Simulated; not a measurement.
Values are calculated unless marked as measured or tabulated.
All-electron atom: Ra+ in [Xe] 4f14 5d10 6p6 7s1 7p2 (not the ground configuration). Code: a radial shooting solver on a logarithmic mesh with Libxc functionals. Model: non-relativistic Kohn-Sham, XLYP, spin-polarised, spherical densities, point nucleus; open shells are filled with parallel spins first (spin-orbit coupling, left out, can overturn this in heavy ions); relativity is left out, which matters for an element this heavy.

Normalised radial functions P(r) = r R(r), r in bohr:

```
   r/bohr * 6s up, o 6p down (the largest magnitude, 0.891, reaches the edge; | marks zero, & curves that meet)
 0.001276                             o*
 0.001497                             o*
 0.001757                             o*
 0.002062                             o *
 0.002419                             o *
 0.002839                             o *
 0.003358                             o *
 0.003941                             o *
 0.004625                             o  *
 0.005428                             o  *
 0.006369                             |o *
 0.007474                             |o *
 0.008771                             |o *
  0.01038                             |o *
  0.01218                             | o*
  0.01429                             | &
  0.01677                             | *o
  0.01968                             |* o
  0.02309                             *   o
   0.0271                           * |   o
  0.03206                          *  |    o
  0.03762                         *   |    o
  0.04415                        *    |   o
   0.0518                        *    |  o
  0.06079                         *   | o
  0.07134                           * o
  0.08372                          o  |*
  0.09904                        o    |   *
   0.1162                       o     |     *
   0.1364                       o     |      *
     0.16                         o   |     *
   0.1878                            o| *
   0.2204                          *  |   o
   0.2587                     *       |       o
    0.306                   *         |        o
   0.3591                     *       |      o
   0.4214                           * | o
   0.4945                        o    |     *
   0.5803                  o          |            *
   0.6809               o             |              *
   0.7991                 o           |          *
   0.9453                         o   |*
    1.109                  *          |     o
    1.302        *                    |               o
    1.528  *                          |                      o
    1.793  *                          |                         o
    2.104      *                      |                       o
    2.469             *               |                  o
     2.92                   *         |            o
    3.427                        *    |       o
    4.022                           * |   o
     4.72                            *| o
    5.539                             *o
      6.5                             &
    7.627                             &
    9.023                             &
    10.59                             &
    12.43                             &
    14.58                             &
```

6s up (empty): eigenvalue -42.693 eV, 5 radial nodes at r = 0.0218, 0.0809, 0.200, 0.436, 0.959 bohr, <r> = 1.81 bohr, 90 % of the charge inside 2.55 bohr. 6p down: eigenvalue -30.270 eV, 4 radial nodes at r = 0.0691, 0.192, 0.441, 1.02 bohr, <r> = 2.01 bohr, 90 % of the charge inside 2.87 bohr.

Time and hardware: the calculation behind this took 0.37 s on one thread (processor not recorded).
